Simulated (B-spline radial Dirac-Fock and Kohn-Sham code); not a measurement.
## 2p1/2 emission of Ra

System: neutral radium in the configuration 1s2 2s2 2p6 3s2 3p6 3d10 4s2 4p6 4d10 4f14 5s2 5p6 5d10 6s2 6p6 7s2.

Level of theory: a relativistic independent-particle model: LDA orbitals of the hole state, radiative multipoles to third order, Auger rates from the Coulomb interaction with a continuum orbital, Dirac-Fock energies; a B-spline atomic structure program.

```csv
line,multipole,energy (eV),width (meV),share (%),tabulated share (%)
Lη (L2-M1),E1,13654.4,70.4,2.08,2.14
L2-M3,E2,14692.2,3.33,0.0983,–
Lβ1 (L2-M4),E1,15233.5,2610,77.3,77.2
Lγ5 (L2-N1),E1,17268.5,18.9,0.558,0.569
L2-N3,E2,17598.9,0.972,0.0287,–
Lγ1 (L2-N4),E1,17842.5,565,16.7,16.8
L2-N6,E2,18196.9,3.11,0.0919,–
L2-O1,E1,18226.5,4.64,0.137,–
Lγ6 (L2-O4),E1,18411.5,99.4,2.94,2.90
L2-P1,E1,18449.4,0.905,0.0267,–
```

The listed lines hold 100.0 % of the radiative rate. The radiative width is 3.38 eV in the length form and 3.46 eV in the velocity form; the two differ because the transition energies are not eigenvalue differences of the potential that gave the orbitals. Tabulated shares: Scofield radiative rates as tabulated in xraylib 4.2.

Values without a named source are computed, but for edge energies of neutral atoms, which are taken from tables.
